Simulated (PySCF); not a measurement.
Highest occupied level (eV) of eight silicon and germanium compounds: PBE beside HF, computed with PySCF for isolated molecules in the bases named; differences from unrounded values. The eight are the first of their class met in an unordered collection, after screening for sound electronic states; none was chosen by its value. Each molecule has one DFT geometry for both levels.

```tsv
molecule	basis	HF	PBE	difference
silene (CH4Si), SMILES C=[SiH2]	def2-TZVPD	-8.57	?	?
C₃H₈GeO, SMILES C/C=C/[O][GeH3]	def2-TZVP	-8.76	-5.08	3.68
Si(H)(PH2)3 (H7P3Si), SMILES [SiH](P)(P)P	def2-TZVP	-9.74	-6.31	3.44
C5H8Si, SMILES C#C[C@@H]1C[C@@H]1[SiH3]	def2-TZVP	-9.91	-6.20	3.72
CH7FO2Si2, SMILES O[C@@H]([SiH2]F)[SiH2]O	def2-TZVP	-11.09	?	?
Si(Br)(Me)(OH)2 (CH5BrO2Si), SMILES C[Si](O)(O)Br	def2-TZVP	-11.44	?	?
SiFClBr2, SMILES Br[Si](Cl)(Br)F	def2-TZVP	-11.92	-7.64	4.28
C₃H₇NSi, SMILES [SiH3]NC=C=C	def2-TZVP	-8.55	-4.86	3.69
```

**Question.** Complete the blanks. (Estimate from the structure and the level; the computed values follow.)

**Answer.** 
- Si(Br)(Me)(OH)2 (CH5BrO2Si), SMILES C[Si](O)(O)Br, PBE: -7.06
- Si(Br)(Me)(OH)2 (CH5BrO2Si), SMILES C[Si](O)(O)Br, difference: 4.38
- CH7FO2Si2, SMILES O[C@@H]([SiH2]F)[SiH2]O, PBE: -6.20
- CH7FO2Si2, SMILES O[C@@H]([SiH2]F)[SiH2]O, difference: 4.90
- silene (CH4Si), SMILES C=[SiH2], PBE: -5.68
- silene (CH4Si), SMILES C=[SiH2], difference: 2.88

PBE lies below HF in 0 and above it in 8 of the eight; the mean signed difference is 3.87 and the largest 4.90 eV.
